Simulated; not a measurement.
A set of 12 reactions (ligand exchange), with CCSD(T)/CBS values in kJ/mol:

```
                                                                      reaction      ΔE
`[CH3][In]([NH2])[SiH2][TeH]` + H₂Te → `[CH3][In]([NH2])[TeH]` + `[SiH3][TeH]`   -91.2
                  `[CH3][In]([SiH3])[Cl]` + HCl → `[SiH3][In]([Cl])[Cl]` + CH₄  -142.1
                              `C[CH2][Sn][Br]` + NH₃ → `C[CH2][Sn][NH2]` + HBr   111.4
                           `[CH3][Y]([F])[F]` + NH₃ → `[NH2][Y]([F])[F]` + CH₄  -128.8
                                       `O[SiH](S)S` + H–F → `F[SiH](S)S` + H₂O   -37.2
                                     `CB(C)[SiH3]` + NH₃ → `CB(N)[SiH3]` + CH₄  -140.7
                                 `C=[N][AlH2]` + `CCO` → `CC[O][AlH2]` + `C=N`   -60.2
            `C[O][Al]([F])[SH]` + `O[SiH3]` → `[F][Al]([SH])[O][SiH3]` + CH₃OH   -27.5
              `C#[C][Hf]([F])([F])[F]` + H₂S → `[F][Hf]([F])([F])[SH]` + `C#C`   -56.3
         `BC([SiH3])[SiH2]F` + `CN[SiH2]N` → `BN(C)[SiH2]N` + `F[SiH2]C[SiH3]`  -111.2
                         `C[B](F)[GeH3]` + `OB(O)O` → `OB(O)[O][GeH3]` + `CBF`   -40.5
                                    `OC[SiH](S)Cl` + H–F → `OC[SiH](F)S` + HCl   -36.9
```

Calculated with an electronic-structure code (gas phase, PBE0-D4/def2-TZVP geometries, no zero-point term in ΔE). CCSD(T)/CBS adds triple-zeta CCSD(T) − MP2 to the extrapolated MP2 energy (def2 sets, frozen cores). This one scheme is used for every species. DFT in def2-TZVPP. B3LYP here is the variant with VWN-RPA as its local correlation; programs differ in this. def2 core potentials past Kr. For Br, Ge, Hf, In, Sn, Te, Y outer-core shells are correlated without core-valence functions, which leaves a few kJ/mol of doubt a bond. Scalar relativity is left out up to krypton. One conformer a species, not always the lowest.

(1) Give the mean, mean absolute and largest difference (level minus CCSD(T)/CBS, kJ/mol) for: PBE-D4, PBE0-D4, B3LYP-D4, ωB97X-V, B2PLYP, PBE, r2SCAN, PBE0, HF/def2-TZVPP, SCS-MP2/def2-TZVPP, HF/def2-QZVPP, SCS-MP2/def2-QZVPP, MP2/CBS(def2), CCSD/CBS(def2). (Estimate.)

The largest T1 diagnostic in the set is 0.016, for `C#[C][Hf]([F])([F])[F]` (customary mark 0.02).

CCSD(T)/CBS is a level of theory with its own doubt, and the functionals carry their triple-zeta basis error, so these figures describe this set and don't rank the functionals.

Results:

(1) The program gave:
| level | mean | mean absolute | largest |
| --- | --- | --- | --- |
| PBE-D4 | 3.8 | 4.8 | 14.6 |
| PBE0-D4 | 3.0 | 3.9 | 9.7 |
| B3LYP-D4 | -1.4 | 3.7 | -6.3 |
| ωB97X-V | -1.0 | 2.4 | -5.5 |
| B2PLYP | -3.2 | 4.3 | -8.7 |
| PBE | 3.0 | 4.9 | 15.1 |
| r2SCAN | -0.7 | 3.7 | -7.7 |
| PBE0 | 2.3 | 3.4 | 10.1 |
| HF/def2-TZVPP | -7.2 | 10.5 | -25.8 |
| SCS-MP2/def2-TZVPP | -3.0 | 4.3 | -14.6 |
| HF/def2-QZVPP | -7.7 | 10.9 | -27.3 |
| SCS-MP2/def2-QZVPP | -2.8 | 3.4 | -13.0 |
| MP2/CBS(def2) | -0.7 | 3.3 | -9.4 |
| CCSD/CBS(def2) | -0.4 | 1.4 | 3.1 |

Wall times of runs on species here (2 to 14 atoms): PBE-D4/def2-TZVPP single point (42 runs), 0.2 to 7.5 s each on 2 to 4 threads, plus one NVIDIA H100 GPU for one of the runs; B3LYP-D4/def2-TZVPP single point (42 runs), 0.25 to 15 s each on 2 to 4 threads, plus one NVIDIA H100 GPU for one of the runs; wB97X-V/def2-TZVPP single point (42 runs), 0.4 to 18 s each on 2 to 4 threads, plus one NVIDIA H100 GPU for one of the runs; PBE0-D4/def2-TZVP relaxation (42 runs), 0.6 s to 2.8 min each on 2 to 4 threads, plus one NVIDIA H100 GPU for 3 of the runs; MP2/def2-QZVPP single point (28 runs), 4.3 to 43 s each on 2 to 4 threads, plus one NVIDIA H100 GPU for 2 of the runs; PBE0-D4/def2-TZVP vibrational analysis (36 runs), 0.8 s to 3.9 min each on 2 to 4 threads, plus one NVIDIA H100 GPU for 2 of the runs. They ran on various AMD EPYC, Arm Neoverse and Intel Xeon processors (where recorded). Some hosts and some GPUs were shared with other jobs. The program was a development build.
